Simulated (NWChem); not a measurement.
Species: AlH2SClF2; SMILES of its parts S.[Al]([F])([Cl])[F]

```xyz
7

Al     0.5541     0.2472    -0.0086
F      1.4065    -0.0667    -1.3947
F      1.3256    -0.0536     1.4298
Cl    -0.8953     1.7891    -0.0278
S     -0.9432    -1.7607    -0.0731
H     -0.0283    -2.6955     0.2631
H     -1.4529    -1.6789     1.1738
```
Atoms are numbered in this order, from 1.

Computed with NWChem. Pople sets run with spherical d functions. Medium grid unless said otherwise, to which SCAN and Minnesota functionals are sensitive. All runs use the structure optimised with B3LYP/6-31G* (spherical d). Hybrids' shares of exact exchange are those that their runs print; pure functionals count as 0. The functionals differ in more than this share.

| row | share of exact exchange | highest occupied level (eV) |
|---|---|---|
| PBE/6-31G* | 0.00 | -7.43 |
| M06-L/6-31G* | 0.00 | -7.87 |
| B3LYP/6-31G* | 0.20 | -8.61 |
| r2SCAN0/6-31G* | 0.25 | -9.24 |
| BHandHLYP/6-31G* | 0.50 | withheld |

Task: Fit a straight line of the last column on the one before it, predict the withheld value, and compare with the run.

Result: 
1. Means of the 4 shown rows: x = 0.113, y = -8.287. Slope Σ(x − x̄)(y − ȳ)/Σ(x − x̄)² = -0.3026/0.05188 = -5.834; intercept -7.631.
2. The shown rows scatter about the line by 0.197 (root mean square); the largest residual is -0.24, at M06-L/6-31G*.
3. At x = 0.50 (BHandHLYP/6-31G*; beyond the shown range) the line gives -10.55.
4. The run gives -10.26, +0.29 from the line, 1.5 times the scatter.
